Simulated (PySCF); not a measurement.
## `FB(F)c1ccccn1`, C5H4BF2N

Geometry (Å), atoms numbered from 1 in this order:
```xyz
13

F     2.8842   -1.2430   -0.9195
B     2.2642   -0.1353   -0.5859
F     2.9666    0.9861   -0.6231
C     0.7618   -0.1065   -0.1522
C     0.1381    1.1030    0.1830
C    -1.2004    1.0911    0.5684
C    -1.8659   -0.1291    0.6050
C    -1.1621   -1.2857    0.2528
N     0.1109   -1.2825   -0.1141
H     0.7036    2.0365    0.1384
H    -1.7148    2.0176    0.8354
H    -2.9154   -0.1935    0.9013
H    -1.6642   -2.2603    0.2717
```

Method used: PySCF, quadratic response CAM-B3LYP/aug-cc-pVDZ first hyperpolarisability, Taylor convention, gas phase. Geometry: PBE0-D3(BJ)/def2-SVP.

Problem. Give the tensor of the second harmonic β(−2ω;ω,ω) at 1064 nm in the axes of these coordinates.

Solution. In au, Taylor convention; rows are the first index (the induced dipole):
```csv
,xx,yy,zz,xy,xz,yz
x,-115.3,+42.3,+9.1,+15.7,+51.2,-6.5
y,+17.3,-1.1,-12.0,+38.6,-7.2,-7.4
z,+51.1,-8.4,-22.8,-6.9,+7.9,-12.8
```
Norm of βᵢ = ⅓ Σⱼ (βᵢⱼⱼ + βⱼᵢⱼ + βⱼⱼᵢ): 70.2 au, hyper-Rayleigh value 55.3 au.

Time and hardware: the PySCF run behind this (13 atoms in its input) took 73 s on one thread of Arm Neoverse V1, with a peak memory of 1 GiB. The host was shared with other jobs, which can slow a run.
